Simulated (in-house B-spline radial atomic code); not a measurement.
Whole-atom quantities along the 27-electron series, configuration [Ar] 3d9. Computed with an all-electron radial atomic-structure program (B-spline basis): non-relativistic Hartree-Fock, average of the configuration, point nuclei.

This level leaves out relativity, spin-orbit splitting included, which matters for heavy ions.

| ion | Z | E/Z² (Eh) | Σ<r²> (bohr²) | n(0)/Z³ (bohr⁻³) | Lamb diamagnetic shielding (ppm) | repulsion over attraction |
| --- | --- | --- | --- | --- | --- | --- |
| Cm69+ | 96 | -2.5938 | 0.41627 | 0.7187 | 9402.65 | 0.059844 |
| Bk70+ | 97 | -2.5972 | 0.40642 | 0.7189 | 9507.19 | 0.059263 |
| Cf71+ | 98 | -2.6006 | 0.39692 | 0.71909 | 9611.73 | 0.058692 |
| Es72+ | 99 | -2.6038 | 0.38775 | 0.71929 | 9716.27 | 0.058132 |
| Fm73+ | 100 | -2.6071 | 0.3789 | 0.71948 | 9820.81 | 0.057583 |
| Md74+ | 101 | -2.6102 | 0.37034 | 0.71967 | 9925.35 | 0.057044 |

(1) With what power of Z does the column «Σ<r²> (bohr²)» change over this range?

## Answers

(1) A fit of the logarithm of its size against log Z from Z = 96 to 101 has slope -2.30. Unscreened non-relativistic hydrogenic orbitals would give -2.

Time and hardware: 6 timed runs behind this took 0.03 to 0.1 s of wall time each (median 0.04 s), on one thread (processor not recorded).
